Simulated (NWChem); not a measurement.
|  | SMILES | formula | geometry optimised at |
|---|---|---|---|
| A | [F][Ti]([F])([F])[I] | TiIF3 | PBE0/def2-SVP |
| B | [Ge]([F])([F])([I])[F] | GeIF3 | PBE0/def2-SVP |
| C | [F][K] | KF | B3LYP/6-31G* (spherical d) |
| D | [F][Zr]([F])([F])[I] | ZrIF3 | PBE0/def2-SVP |

Problem. Rank by static isotropic polarisability, lowest first, as NWChem gives it at B3LYP/def2-SVPD; def2 core potentials past Kr.

Solution. C (17.0 bohr³), B (61.2 bohr³), A (70.5 bohr³), D (73.5 bohr³)
